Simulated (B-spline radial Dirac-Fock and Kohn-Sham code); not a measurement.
**Electron momentum distribution of Ra⁴⁷⁺: Compton profiles**

System: Ra⁴⁷⁺, 1s2 2s2 2p6 3s2 3p6 3d10 4s2 4p6 4d5.

The run's input, task.json:

```json
{"items": [{
  "Z": 88,
  "q": 47,
  "cfg": [[1, 0, 2], [2, 0, 2], [2, 1, 6], [3, 0, 2], [3, 1, 6], [3, 2, 10], [4, 0, 2], [4, 1, 6], [4, 2, 5]],
  "A": 226,
  "rrms": 5.7211,
  "do": ["scatter"],
  "s": [0.0, 0.05, 0.1, 0.15, 0.2, 0.25, 0.3, 0.35, 0.4, 0.45, 0.5, 0.6, 0.7, 0.8, 0.9, 1.0, 1.1, 1.2, 1.4, 1.6, 1.8, 2.0, 2.5, 3.0, 3.5, 4.0, 5.0, 6.0],
  "pz": [0, 0.1, 0.14, 0.2, 0.29, 0.41, 0.59, 0.83, 1.2, 1.7, 2.4, 3.4, 4.9, 7.0, 9.9, 14.0, 20.0, 29.0, 41.0, 58.0, 83.0],
  "hv_scatter": [1000, 2000, 8047.8, 17479.3, 20000, 100000, 200000, 500000]
}]}
```

Run with: `python xray_run.py task.json out`

Method: the impulse approximation on Dirac-Fock orbitals of the configuration average with a finite nucleus. Computed with a radial B-spline solver. pz is in atomic units of momentum; subshell profiles are per electron, for a selection of subshells; open shells are spread over both j values by their weights.

```tsv
pz	J total	J 3s1/2	J 3p3/2	J 4s1/2	J 4d5/2
0	1.688	0.0611	0.0392	0.108	0.0543
0.59	1.682	0.0607	0.0392	0.106	0.0543
0.83	1.676	0.0604	0.0392	0.103	0.0543
1.2	1.663	0.0595	0.0392	0.0981	0.0543
1.7	1.638	0.0580	0.0392	0.0890	0.0543
2.4	1.588	0.0550	0.0391	0.0736	0.0542
3.4	1.487	0.0495	0.0387	0.0508	0.0534
4.9	1.289	0.0396	0.0373	0.0256	0.0494
7	0.9923	0.0256	0.0329	0.0143	0.0357
9.9	0.6952	0.0119	0.0235	0.0131	0.0144
14	0.4631	0.00531	0.0106	0.00518	0.00365
20	0.2613	0.00474	0.00263	0.00152	0.00300
29	0.1193	0.00228	0.00174	0.00100	0.00122
41	0.05026	0.000379	0.00114	0.000166	0.000220
58	0.01941	0.000153	0.000345	4.70e-05	2.24e-05
83	0.007022	0.000117	5.78e-05	3.71e-05	1.42e-06
```

J(0) = 1.688. The 4p3/2 subshell gives the largest part, 17 %.

Mean momentum ⟨p⟩ by subshell (a.u.): 1s1/2 102, 2s1/2 36.5, 2p1/2 47.5, 2p3/2 39.3, 3s1/2 18.5, 3p1/2 22.0, 3p3/2 19.6, 3d3/2 23.4, 3d5/2 22.6, 4s1/2 11.0, 4p1/2 12.4, 4p3/2 11.5, 4d3/2 13.0, 4d5/2 12.7.
